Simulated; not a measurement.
Species: Ta II. Configuration: [Kr] 4d10 4f14 5s2 5p5.75 5d3.25 6s1 (fractional occupations, a model configuration). Method: Dirac Kohn-Sham, B86b exchange with PBE correlation, spin-unpolarised, spherical densities, finite nucleus; open shells are shared between the two j in proportion to 2j + 1; Fermi nuclear charge, rms radius 5.3507 fm; computed with a radial shooting solver on a logarithmic mesh with Libxc functionals.

Spin-orbit splittings of the eigenvalues, e(l+1/2) - e(l-1/2), with zeta = 2 splitting/(2l+1) and mean radii in bohr:

\begin{tabular}{lrrrrr}
shell & occ. & splitting (eV) & zeta (eV) & <r> j=l-1/2 & <r> j=l+1/2 \\ \hline
2p & 6 & 1270 & 846.9 & 0.06487 & 0.07271 \\
3p & 6 & 273.5 & 182.3 & 0.1942 & 0.2088 \\
3d & 10 & 59.57 & 23.83 & 0.1829 & 0.1874 \\
4p & 6 & 62.95 & 41.97 & 0.4644 & 0.4975 \\
4d & 10 & 11.56 & 4.626 & 0.5164 & 0.5279 \\
4f & 14 & 1.984 & 0.5669 & 0.6330 & 0.6438 \\
5p & 5.75 & 8.788 & 5.859 & 1.218 & 1.324 \\
5d & 3.25 & 0.6561 & 0.2624 & 2.037 & 2.112 \\
\end{tabular}

Cost: the calculation behind this took 0.24 s (wall time) on one thread (processor not recorded).
